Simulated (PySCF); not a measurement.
**Telling isomers of C5H2F2N2 apart by NMR**

Theory: geometry from GFN2-xTB, J: B3LYP/pcJ-1 (spin–dipole term left out of most H,H and C,H couplings), NMR shieldings at PBE0/pcSseg-1/GIAO, in PySCF 2.14 (relativity neglected, averaged over atoms made equivalent by symmetry, fast rotation or ring inversion, in vacuum, single conformer).

Referencing at the same level of theory: TMS for ¹H, ¹³C. Multiplet labels drop J under 1 Hz and among equivalent protons, and merge close values. Unscaled 3J(H,H) run several per cent high. Splittings of carbon signals by F and P are missing where no couplings were computed. Where no couplings were computed, multiplicities follow the n + 1 count of equivalent neighbours, and m marks all less simple cases (inequivalent or close neighbours, rings, F or P nearby). One-bond C–F couplings are unscaled and too large by tens of Hz. Shifts are as computed. Against solution values, carbons near 30 ppm lie about +3 ppm off and those near 130 ppm about +5 ppm. Of 1211 compounds with measured shifts, 218 miss one by over three times the rms of a fit or turn the order of signals round; such compounds aren't used in these exercises.

(1) Tabulate the signals of `N#C/C(F)=C(/C#N)CF`, `N#C/C=C(\C#N)C(F)F` and their relative energies.

(2) What is the quickest way to tell N#C/C(F)=C(/C#N)CF from N#C/C=C(\C#N)C(F)F?

Answers

(1) 
```json
{"SMILES": "N#C/C(F)=C(/C#N)CF", "carbon types": "4×C 1×CH2", "δC": "151.8, 115.8, 115.0, 114.3, 82.5", "δH": "5.47 (dd, 2H)", "E rel. (kcal/mol)": "11.9"}
{"SMILES": "N#C/C=C(\\C#N)C(F)F", "carbon types": "3×C 2×CH", "δC": "135.2, 125.0, 118.6, 117.9, 116.7", "δH": "6.62 (m, 1H), 6.58 (m, 1H)", "E rel. (kcal/mol)": "0.0"}
```

Energies are electronic energies at PBE0/pcSseg-1 on these geometries, without zero-point or thermal terms, each for the one conformer computed, which needn't be the lowest.

(2) Both give the same number of carbon signals, but DEPT or the intensities differ. The first has an allylic sp3 CH2 bonded to F at 82.5 ppm, the second an alkene CH at 125.0 ppm. Their most deshielded carbons lie at 151.8 and 135.2 ppm. In the proton spectra the most deshielded non-exchanging signals are 5.47 (dd, J = 51.1, 9.9 Hz, 2H) and 6.62 (m, 1H).

Wall time of the runs with 11 atoms in the input: PBE0/pcSseg-1 NMR shielding (2 runs), 20 to 22 s each; B3LYP/pcJ-1 indirect spin-spin coupling, 33 s. They ran on one thread of Arm Neoverse V1 (where recorded). Each time covers all that its run computed. Some hosts were shared, so the times are rough.
